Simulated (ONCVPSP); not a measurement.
## PBE ONCV dataset for Pb (Z = 82), scalar-relativistic all-electron reference.

Input for ONCVPSP 4.0.1:

```
# ATOM AND REFERENCE CONFIGURATION
# atsym  z   nc   nv     iexc    psfile
  Pb 82.00   13    2        4      upf
#
#   n    l    f
    1    0    2.00
    2    0    2.00
    2    1    6.00
    3    0    2.00
    3    1    6.00
    3    2   10.00
    4    0    2.00
    4    1    6.00
    4    2   10.00
    4    3   14.00
    5    0    2.00
    5    1    6.00
    5    2   10.00
    6    0    2.00
    6    1    2.00
#
# PSEUDOPOTENTIAL AND OPTIMIZATION
# lmax
    2
#
#   l,   rc,      ep,       ncon, nbas, qcut
    0    1.95    0.00    4    8    2.80
    1    1.00    0.00    4    8    9.20
    2    1.80    0.39    5    9    4.70
#
# LOCAL POTENTIAL
# lloc, lpopt,  rc(5),   dvloc0
    4    5    0.75    1.00
#
# VANDERBILT-KLEINMAN-BYLANDER PROJECTORs
# l, nproj, debl
    0    3    2.00
    1    3    1.60
    2    1    3.40
#
# MODEL CORE CHARGE
# icmod, fcfact, rcfact
    4    0.70    0.00
#
# LOG DERIVATIVE ANALYSIS
# epsh1, epsh2, depsh
   -2.00    5.00    0.02
#
# OUTPUT GRID
# rlmax, drl
    6.00    0.01
#
# TEST CONFIGURATIONS
# ncnf
    4
# nvcnf
#   n    l    f
    2
    6    0    2.00
    6    1    1.00
#
    2
    6    0    2.00
    6    1    0.00
#
    2
    6    0    1.00
    6    1    0.00
#
    2
    6    0    1.00
    6    1    3.00
#
```

Command:

```bash
oncvpsp.x < Pb.dat > Pb.out
```

Output (shortened: citation, most of the input echo, consistency checks and plot data are left out):

```
[... start of the log left out ...]
    Energy error per electron        Cutoff
         Ha          eV             Ha
         0.01000     0.27211       28.92
         0.00100     0.02721       41.27
         0.00010     0.00272      102.22
         0.00001     0.00027      255.81

Calculating optimized projector #   3

 for l=   1

    Fraction of norm inside rc  0.027601
    Optimizing pswf for qcut=   9.22 a_B^-1,  ecut=  42.47 Ha
    Residual kinetic energy error=  9.32D-04 Ha

    Energy error per electron        Cutoff
         Ha          eV             Ha
         0.01000     0.27211       29.88
         0.00100     0.02721       42.19
         0.00010     0.00272       77.30
         0.00001     0.00027      245.21

   Wellstate for l =  2  n =  6
     eigenvalue =   0.3900
     asymptotic potential =   0.8900
     half-point radius =  4.6663

Calculating optimized projector #   1

 for l=   2

    Fraction of norm inside rc  0.066263
    Optimizing pswf for qcut=   4.71 a_B^-1,  ecut=  11.10 Ha
    Residual kinetic energy error=  3.30D-02 Ha
 ERROR pspot:  first pseudo wave function has node,          program will stop
 ERROR pspot: try changing psp parameters for this l
```

The run stopped because the optimised pseudo-wave of the first projector has a node, so the radial equation cannot be inverted for a potential.

The run took about 2.2 s on one core of a shared server CPU.
